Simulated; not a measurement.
The dubnium ion Db+, 104 electrons, occupied as [Rn] 5f13 6d2 7s2 7p1 (not the ground configuration).

Calculated with a radial shooting solver on a logarithmic mesh with Libxc functionals: Dirac Kohn-Sham, PBE, spin-unpolarised, spherical densities, finite nucleus; open shells are shared between the two j in proportion to 2j + 1; Fermi nuclear charge, rms radius 5.96 fm (estimated from 0.836 A^(1/3) + 0.57 fm).

Energy parts (eV):
part                       energy
total                 -1080778.75
kinetic                1445545.56
electron-nucleus      -2901548.20
Hartree                 391993.80
exchange-correlation    -16769.90

Orbitals (lengths in bohr, moments of r in powers of bohr):
orbital,occ.,eigenvalue (eV),<r^4>,<r^2>,<1/r>
1s1/2,2,-161094.1,9.346e-08,0.0001759,159.1
2s1/2,2,-31755.05,0.00001173,0.002528,41.68
2p1/2,2,-30834.44,6.344e-06,0.001674,41.91
2p3/2,4,-23263.13,0.00001576,0.002825,26.61
3s1/2,2,-8357.308,0.0004183,0.01652,14.85
3p1/2,2,-7918.722,0.0003433,0.01457,14.82
3p3/2,4,-6115.406,0.0006625,0.02056,10.75
3d3/2,4,-5427.800,0.0004048,0.01516,10.65
3d5/2,6,-5095.905,0.0004822,0.01671,9.961
4s1/2,2,-2305.051,0.007997,0.07477,6.357
4p1/2,2,-2096.050,0.007837,0.07317,6.262
4p3/2,4,-1595.898,0.01390,0.09801,4.873
4d3/2,4,-1268.277,0.01355,0.09430,4.703
4d5/2,6,-1182.362,0.01567,0.1016,4.459
4f5/2,6,-750.9588,0.01372,0.08957,4.233
4f7/2,8,-726.4206,0.01469,0.09287,4.142
5s1/2,2,-566.6449,0.1237,0.2980,2.912
5p1/2,2,-477.1655,0.1391,0.3136,2.804
5p3/2,4,-341.7871,0.2492,0.4194,2.266
5d3/2,4,-211.0135,0.3585,0.4915,2.053
5d5/2,6,-191.2076,0.4216,0.5324,1.953
6s1/2,2,-99.7709,2.600,1.353,1.245
6p1/2,2,-70.7668,3.799,1.612,1.128
6p3/2,4,-46.7292,8.137,2.343,0.8993
5f5/2,5.57143,-42.8926,1.459,0.8924,1.511
5f7/2,7.42857,-39.4289,1.645,0.9425,1.470
7s1/2,2,-15.7310,105.8,8.477,0.4616
6d3/2,0.8,-15.4230,37.37,4.695,0.6358
6d5/2,1.2,-13.7215,48.44,5.330,0.5944
7p1/2,0.333333,-9.9833,231.3,12.34,0.3802
7p3/2,0.666667,-7.4582,489.8,18.02,0.3110

The highest occupied level is 7p3/2 at -7.458 eV. The density falls to 0.001 e/bohr^3 at r = 4.79 bohr. Summed over all electrons, <r^2> = 81.85 bohr^2, which gives a Langevin (diamagnetic) susceptibility term of -64.8 x 10^-6 cm^3/mol. The electron density at the nucleus is 1.878e+07 e/bohr^3.

Cost: the run behind this took 0.21 s of wall time on one thread (processor not recorded).
